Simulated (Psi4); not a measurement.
CHO2 (SMILES [O]C=O), doublet, geometry from GFN2-xTB.

Input for Psi4:
```
memory 2 GB

molecule {
0 2
  O     1.15623491   -0.01312691    0.00983414
  C    -0.02457140    0.19152173    0.00045866
  O    -1.11548103   -0.30452915   -0.01059486
  H    -0.17860263    1.39211811    0.00333384
}

set basis sto-3g
set reference uks

energy('r2scan')
print_variables()
```

Question: What does this run give for the nuclear repulsion energy, number of basis functions?

Answer: 
The nuclear repulsion energy is 64.1671 Eh and the number of basis functions is 16.

The first follows from the nuclear charges and positions, the second from the elements and the basis set. Neither depends on the functional or on the state on which the SCF converges.
